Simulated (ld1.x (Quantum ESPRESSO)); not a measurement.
Pseudopotential generation for Nd: TM, LDA (PZ), scalar-relativistic.

| Property | Result |
| --- | --- |
| Element | Nd (Z = 60) |
| Generator | ld1.x (Quantum ESPRESSO) 7.5 |
| Type | norm-conserving Troullier–Martins (Kleinman–Bylander form) |
| Functional | LDA (PZ) |
| Relativity | scalar-relativistic |
| Frozen core | [Kr] 4d10 4f3 |
| Valence charge | 11 |
| Reference configuration | 5s2 5p6 5d1 6s2 6p0 |
| Partial waves | 5s (bound): rc 2.25 bohr; 5p (bound): rc 1.50 bohr; 5d (bound): rc 3.30 bohr |
| Local potential | the d channel |
| Core correction | a·sin(br)/r model core inside 1.10 bohr |

Occupied shells without a wave of their own: 6s. They enter only through the test configuration that unscreens the potential, and ld1.x also counts them in the model core charge.

All-electron outer shells of the reference configuration (LDA (PZ), scalar-relativistic, ld1.x):

```json
{"shell": "4d", "level (eV)": "-123.04", "outermost node (bohr)": "0.29", "outermost maximum (bohr)": "0.62"}
{"shell": "5s", "level (eV)": "-43.83", "outermost node (bohr)": "0.72", "outermost maximum (bohr)": "1.31"}
{"shell": "5p", "level (eV)": "-24.75", "outermost node (bohr)": "0.77", "outermost maximum (bohr)": "1.46"}
{"shell": "4f", "level (eV)": "-7.12", "outermost node (bohr)": "–", "outermost maximum (bohr)": "0.65"}
{"shell": "6s", "level (eV)": "-4.01", "outermost node (bohr)": "1.73", "outermost maximum (bohr)": "3.55"}
{"shell": "5d", "level (eV)": "-3.06", "outermost node (bohr)": "0.87", "outermost maximum (bohr)": "2.10"}
{"shell": "6p", "level (eV)": "-1.41", "outermost node (bohr)": "2.07", "outermost maximum (bohr)": "4.74"}
```

Task: Estimate the cutoffs (Ry, on a coarse ladder) from which the occupation-weighted sum of valence levels, in a spherical-Bessel basis at the reference potential, stays within 10 and 1 mRy of its value at 400 Ry.

Result: 55 Ry and 70 Ry.

Task: Does the potential have ghost states?

Result: Ghost state, extra bound levels that the all-electron valence spectrum of the same l lacks: s at -590.2 eV. A true bound ghost makes a file unfit for plane-wave use.

Task: Which valence shell sets the plane-wave cutoff?

Result: 5p: its level needs 60 Ry to come within 1 mRy, against 35 Ry for 5s.

Its largest configuration-test error is +2105 meV (5s2 5p6 5d0 6s0 6p0), which is poor. 1 of 9 tests not solved or not reliable. Not counted: 5s2 5p5 5d1 6s2 6p0 (solver errors, printed error -9.5 eV).

ld1.x takes every shell without a wave as core, so the model core holds the 6s electrons as well and exchange and correlation see them twice. This cancels in the reference configuration, but the file is broken for other ones, and its errors say nothing about a proper core correction.

The run behind this needed 2.2 s on one thread (processor not recorded).
